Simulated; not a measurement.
Computed order of ionisation of uranium. At each step one electron was removed from each of the four highest sub-shells of the ion before, moves of one valence electron (up to charge 6) and mostly the configuration listed by NIST too were tried, and the lowest configuration was kept. All-electron calculation, scalar-relativistic Kohn-Sham, r2SCAN, spin-polarised, spherical densities, finite nucleus; meta-GGA in the generalised Kohn-Sham scheme; Fermi nuclear charge, rms radius of each element as measured or else 0.836 A^(1/3) + 0.57 fm. Program: a radial shooting solver on a logarithmic mesh with Libxc functionals. Open shells are filled with parallel spins first.

species  lowest configuration found                     NIST configuration  margin to the next tried (eV)  IE (eV)  NIST IE (eV)       kind
U                      [Rn] 5f4 7s2  [Rn] 5f3 6d1 7s2 lies 0.449 eV higher                          0.449    5.378         6.194       exp.
U+                     [Rn] 5f4 7s1      [Rn] 5f3 7s2 lies 0.799 eV higher                          0.757   11.440          11.6       exp.
U2+                        [Rn] 5f4                                   same                          1.233   19.938          19.8       exp.
U3+                        [Rn] 5f3                                   same                          4.914   33.048            37       exp.
U4+                        [Rn] 5f2                                   same                          8.510   47.488            46     theory
U5+                        [Rn] 5f1                                   same                         12.359   63.013            62  semi-emp.
U6+                            [Rn]                                   same                         15.033   92.872            89     theory
U7+                        [Hg] 6p5                                   same                         29.644   105.58           101     theory
U8+                        [Hg] 6p4                                   same                         30.601   118.07           116     theory
U9+                        [Hg] 6p3                                   same                         31.744   136.66           129     theory
U10+                       [Hg] 6p2                                   same                         26.659   150.41           158     theory
U11+                       [Hg] 6p1                                   same                         28.991   163.85           173     theory
U12+                           [Hg]                                   same                         31.974   212.51           210     theory
U13+             [Xe] 4f14 5d10 6s1                                   same                         75.393   230.60           227     theory

Reference values: NIST Atomic Spectra Database (exp. = measured, semi-emp. = semi-empirical, theory = theoretical value adopted there). Open shells are spherical and high-spin; term and fine-structure splittings are not resolved. Spin-orbit splitting is averaged out at the scalar-relativistic level. Tried without a valid solution: [Rn] 5f5 7s1.

Beside tabulated values, note that scalar-relativistic runs lack spin-orbit coupling.

Time and hardware: 15 timed runs behind this took 0.36 to 0.62 s of wall time each (median 0.45 s), on one thread (processor not recorded).
